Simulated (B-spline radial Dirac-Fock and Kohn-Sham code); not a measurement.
The L2-M45M45 Auger spectrum of Cm³⁺

System: the Cm³⁺ ion, configuration 1s2 2s2 2p6 3s2 3p6 3d10 4s2 4p6 4d10 4f14 5s2 5p6 5d10 5f7 6s2 6p6.

Calculated with a B-spline atomic structure program, using Dirac-Fock energy differences between relaxed states, corrected for Breit and QED terms. The two-hole levels come from diagonalising the Coulomb interaction among the jj configurations; intensities are independent-particle Coulomb rates. Kinetic energies are from the vacuum level. The model has no electron correlation. Open outer shells are spectators and are not coupled to the holes.

```
kinetic energy (eV)  J  leading jj holes (weight)  leading LS term (weight)
            15027.2  0                M4M4 (1.00)                ³P0 (0.55)
            15059.3  2                M4M4 (1.00)                ³F2 (0.64)
            15262.8  4                M4M5 (1.00)                ¹G4 (0.83)
            15263.9  1                M4M5 (1.00)                ³P1 (1.00)
            15270.0  2                M4M5 (1.00)                ³P2 (0.51)
            15283.1  3                M4M5 (1.00)                ³F3 (1.00)
            15456.9  0                M5M5 (1.00)                ¹S0 (0.55)
            15484.3  2                M5M5 (1.00)                ¹D2 (0.49)
            15495.7  4                M5M5 (1.00)                ³F4 (0.83)
```

The intensity is shared as follows: 15262.8 eV 67.5 %, 15059.3 eV 17.7 %, 15283.1 eV 8.3 %, 15027.2 eV 1.8 %, 15484.3 eV 1.6 %, 15270.0 eV 1.3 %, 15263.9 eV 1.0 %, 15495.7 eV 0.7 %, 15456.9 eV 0.2 %.

The strongest line, by its leading LS label ¹G4, lies at 15262.8 eV. The mean weight of the leading component is 1.00 in jj and 0.71 in LS coupling, so jj labels describe these levels better.
